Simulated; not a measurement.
Correlation energies from several functionals, in hartree. Species: Rf3+ [Rn] 5f14 7s1; C5+ 1s1; Br2+ [Ar] 3d10 4s2 4p3. All-electron calculation, non-relativistic Kohn-Sham, r2SCAN, spin-polarised, spherical densities, point nucleus; meta-GGA in the generalised Kohn-Sham scheme. Program: a radial shooting solver on a logarithmic mesh with Libxc functionals. Every spin shell is full or empty, so the densities are truly spherical. Functionals are evaluated on that one density, not self-consistently.

| functional | Rf3+ | C5+ | Br2+ |
|---|---|---|---|
| PW92 | -11.073 | -0.042968 | -3.0379 |
| PZ | -11.088 | -0.043223 | -3.0319 |
| Wigner | -5.4867 | 0 | -1.6903 |
| Chachiyo | -10.965 | -0.042531 | -2.9924 |
| LYP | -5.6723 | 0 | -1.6038 |
| P86 | -7.4581 | 0.0027845 | -1.8322 |
| AM05 | -10.497 | -0.037505 | -2.8086 |
| OP (B88) | -5.5966 | 0 | -1.5434 |
| TPSS | -6.6631 | 0 | -1.6137 |
| SCAN | -6.7297 | 0 | -1.6139 |
| Tao-Mo | -6.5511 | 0 | -1.5390 |

Run times: 3 timed runs behind this took 0.06 to 0.37 s of wall time each, on one thread (processor not recorded).
